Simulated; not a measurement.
`[CH3][Sc]([Cl])[Cl]`, charge 0, multiplicity 1.

Give a relaxed structure at PBE0-D4/def2-TZVP. (An estimate is asked.)

The program gave:
Z-matrix (Å, degrees):
```
C
Sc 1 2.140
H 1 1.096 2 111.7
H 1 1.096 2 112.1 3 122.0
H 1 1.099 2 110.2 3 -118.7
Cl 2 2.292 1 116.0 3 -146.4
Cl 2 2.292 1 115.7 3 34.4
```

Wall times of runs on this molecule (7 atoms): PBE0-D4/def2-TZVP relaxation, 19 s; PBE0-D4/def2-TZVP vibrational analysis, 83 s. They ran on 4 threads of Arm Neoverse V2. The hosts were shared, and the program was a development build.
